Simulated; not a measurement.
Reaction (homolysis of the Ge–Si bond): `[CH3][GeH]([SiH3])[Cl]` → `[CH3][GeH][Cl]`• + `[SiH3]`•

Isolated molecules relaxed with PBE0-D4/def2-TZVP; ΔE leaves out vibrations. CCSD(T)/CBS is the MP2 limit (def2-TZVPP, def2-QZVPP) plus CCSD(T) − MP2 in def2-TZVPP, frozen cores. This one scheme is used for every species. DFT in def2-TZVPP. B3LYP here is the variant with VWN-RPA as its local correlation; programs differ in this. HSE06 is defined as in plane-wave codes. No spin–orbit coupling; open shells (•) take unrestricted orbitals. For Ge outer-core shells are correlated without core-valence functions, which leaves a few kJ/mol of doubt a bond. Scalar relativity is left out up to krypton.

| level | ΔE (kcal/mol) | difference from CCSD(T)/CBS |
| --- | --- | --- |
| LDA (SPW92) | 81.0 | 3.7 |
| PBE-D4 | 71.7 | -5.6 |
| revPBE-D4 | 69.2 | -8.1 |
| BLYP-D4 | 68.9 | -8.4 |
| r2SCAN-D4 | 69.9 | -7.4 |
| B97M-V | 74.1 | -3.2 |
| PBE0-D4 | 72.9 | -4.4 |
| B3LYP-D4 | 71.2 | -6.1 |
| r2SCANh-D4 | 70.1 | -7.2 |
| r2SCAN0-D4 | 70.4 | -6.9 |
| HSE06-D4 | 72.8 | -4.5 |
| BHLYP-D4 | 72.5 | -4.8 |
| CAM-B3LYP-D4 | 72.4 | -4.9 |
| ωB97M-V | 74.8 | -2.5 |
| B2PLYP | 71.3 | -6.0 |
| PBE-QIDH | 74.5 | -2.8 |
| PBE | 69.6 | -7.7 |
| revPBE | 65.3 | -12.0 |
| r2SCAN | 69.3 | -8.0 |
| PBE0 | 71.0 | -6.3 |
| B3LYP | 67.8 | -9.5 |
| r2SCANh | 69.5 | -7.8 |
| r2SCAN0 | 69.6 | -7.7 |
| HSE06 | 70.9 | -6.4 |
| BHLYP | 69.4 | -7.9 |
| CAM-B3LYP | 70.3 | -7.0 |
| LC-ωPBE | 71.9 | -5.4 |
| RPA@PBE/def2-TZVPP | 71.6 | -5.7 |
| HF/def2-SVP | 54.2 | -23.1 |
| MP2/def2-SVP | 71.3 | -6.0 |
| CCSD/def2-SVP | 69.4 | -7.9 |
| CCSD(T)/def2-SVP | 70.5 | -6.8 |
| MP2/def2-TZVPP | 75.6 | -1.7 |
| SCS-MP2/def2-TZVPP | 75.5 | -1.8 |
| CCSD(T)/def2-TZVPP | 74.6 | -2.7 |
| MP2/def2-QZVPP | 77.1 | -0.2 |
| SCS-MP2/def2-QZVPP | 77.0 | -0.3 |
| HF/CBS(def2) | 53.2 | -24.1 |
| MP2/CBS(def2) | 78.3 | 1.0 |
| CCSD/CBS(def2) | 75.7 | -1.6 |
| CCSD(T)/CBS | 77.3 | 0 |

Largest T1 diagnostic among the species: 0.015.

The D4 term adds +3.4 kcal/mol with B3LYP and +1.9 kcal/mol with PBE0; it sums over pairs of atoms, weighted by their polarisabilities, and B3LYP, whose exchange is more repulsive, gets the larger term. From PBE to PBE0 (25 % exact exchange), in def2-TZVPP and without D4, ΔE moves by +1.4 kcal/mol.

CCSD(T)/CBS has its own doubt, a few kJ/mol and more with outer-core shells, so smaller differences from it don't rank the levels.

Wall-clock times of runs on species here (4 to 11 atoms): LC-wPBE/def2-TZVPP single point, 1.1 s on 2 threads; PBE0-D4/def2-TZVPP single point (3 runs), 0.6 to 4.7 s each on 2 to 4 threads; B3LYP-D4/def2-TZVPP single point (3 runs), 0.65 to 7.5 s each on 2 to 4 threads; r2SCANh-D4/def2-TZVPP single point (3 runs), 1.1 to 8 s each on 2 to 4 threads; PBE0-D4/def2-TZVP relaxation (3 runs), 2 to 33 s each on 2 to 4 threads; CCSD(T)/def2-TZVPP single point (3 runs), 2.5 s to 4 min each on 2 to 4 threads. They ran on AMD EPYC 7R13 or Arm Neoverse V1 (where recorded). Some hosts were shared with other jobs. The program was a development build.
